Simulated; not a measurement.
**Ligand exchange: C2H7BrSi + Cd(CH3)(OH) → C2H8OSi + Cd(CH3)Br**

Species: C2H7BrSi `CC[SiH2]Br`, singlet; Cd(CH3)(OH), singlet; C2H8OSi `CC[SiH2]O`, singlet; Cd(CH3)Br, singlet. The partners trade Br for OH: Si–Br and Cd–OH bonds give way to Si–OH and Cd–Br.

Shapes, held fixed at every level: PBE0-D4/def2-TZVP. Flexible molecules stand in one conformer, not always the lowest. Programs: an electronic-structure code. Electronic energies: no zero-point or thermal term.

Q: Estimate ΔE of this reaction.

A: The highest level, CCSD(T)/def2-TZVPP, gives ΔE = -131.7 kJ/mol; the levels span -149.3 to -128.0. The column of differences is taken from that level and isn't an error. No measured value is set beside it here. For atoms past krypton def2 sets carry core potentials with scalar relativity. Relativity is left out for Br. Outer-core shells of Br, Cd are correlated in most correlated rows, in sets that cover them unevenly.

```tsv
level	kind	ΔE (kJ/mol)	less CCSD(T)/def2-TZVPP
BHLYP-D4/def2-TZVPP	global hybrid	-149.3	-17.6
r2SCAN0-D4/def2-TZVPP	global hybrid	-140.3	-8.6
wB97X-V/def2-TZVPP	range-separated hybrid	-133.9	-2.2
B2PLYP/def2-TZVPP	double hybrid	-133.4	-1.7
MP2/def2-TZVPP	perturbation theory	-128.0	+3.7
CCSD(T)/def2-SVP	coupled cluster or CI	-137.4	-5.7
CCSD(T)/def2-TZVPP	coupled cluster or CI	-131.7	0.0
```

Time and hardware: 27 timed runs behind this (inputs of 6 to 12 atoms) took 1.2 s to 1.9 min of wall time each (median 3.3 s), on 2 to 4 threads of Arm Neoverse V2 or Intel Xeon Platinum 8581C (where recorded). Some hosts were shared with other jobs. The program was a development build.
